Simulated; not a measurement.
Species: BPH3, charge 0, doublet. BPH3 (SMILES [BH]P, doublet).
B3LYP-D3(BJ)/def2-TZVP minimum from the program:
```
P
H 1 1.4082
H 1 1.4157 2 99.83
B 1 1.8225 2 105.56 3 -112.21
H 4 1.1822 1 136.05 2 154.84
```
Charge 0, spin multiplicity 2.

Atomisation energy term by term, kcal/mol (programs: the program). UHF or UKS for unpaired electrons; spin-orbit terms are left out. Cores are frozen in correlated methods. Rows without X2C or -DK are non-relativistic. CBS(X,Y): correlation extrapolated as X^-3, Hartree-Fock from the larger set (Q,5: extrapolated as (X+1)exp(-9√X)). A bracket is a step between two methods taken in the basis named. '+ core + X2C': CCSD(T) terms for core correlation (cc-pwCVTZ, 1s frozen past Ne) and scalar relativity (cc-pVTZ-DK). For partners of very few electrons the exact lower level stands in for a higher one.

```tsv
term	basis	kcal/mol
Hartree-Fock	CBS(cc-pV(Q+d)Z,cc-pV(5+d)Z)	230.27
CCSD correlation	CBS(cc-pV(Q+d)Z,cc-pV(5+d)Z)	73.99
(T)	CBS(cc-pV(Q+d)Z,cc-pV(5+d)Z)	4.35
CCSDT(Q) - CCSD(T)	cc-pV(T+d)Z	0.45
core correlation	cc-pwCVTZ	1.27
scalar relativity	X2C, cc-pVTZ-DK	-0.64
minus zero-point energy	B3LYP-D3(BJ)/def2-TZVP, harmonic	-16.82
sum: D0		292.9
```

The step beyond CCSD(T) by other levels: CCSDT(Q) in cc-pV(D+d)Z 0.57 kcal/mol.
